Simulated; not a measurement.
`[CH2]1[SiH2][SbH]1`. Charge 0, multiplicity 1. Sb takes the def2 core potential.

Cartesian coordinates in Å:
```
C -0.373 -0.550 0.716
Si -0.048 1.031 -0.171
Sb -0.191 -1.127 -1.452
H -1.379 -0.742 1.079
H 0.392 -1.000 1.340
H 1.265 1.680 0.036
H -1.173 1.990 -0.255
H 1.506 -1.281 -1.294
```

List the harmonic frequencies (cm⁻¹, unscaled) at PBE0-D4/def2-TZVP. (Estimate.)

The calculation gave: 329, 343, 412, 472, 533, 576, 629, 757, 771, 860, 890, 925, 1376, 1946, 2241, 2266, 3140, 3228.

Is this a minimum?

Yes, all 18 modes are real.

Give the ideal-gas thermochemistry at 298.15 K and 1 bar (rigid rotor, harmonic oscillator; point group C1, symmetry number 1).

Zero-point energy 129.8 kJ/mol; H(298) − E = 145.4 kJ/mol; entropy 308.0 J/(mol·K), of which translation 172.7, rotation 108.0, vibration 27.3; G(298) − E = 53.6 kJ/mol.

And at 400, 500, 600, 800 and 1000 K?


| T (K) | H − E (kJ/mol) | S (J/mol/K) | G − E (kJ/mol) |
| --- | --- | --- | --- |
| 400 | 154.9 | 335.4 | 20.8 |
| 500 | 165.7 | 359.5 | -14.0 |
| 600 | 177.6 | 381.1 | -51.1 |
| 800 | 203.8 | 418.7 | -131.2 |
| 1000 | 232.4 | 450.5 | -218.2 |

Wall-clock times of runs on this molecule (8 atoms): PBE0-D4/def2-TZVP relaxation, 22 s; PBE0-D4/def2-TZVP vibrational analysis, 2 min. They ran on 2 threads of Intel Xeon 6975P-C. The hosts were shared, and the program was a development build.
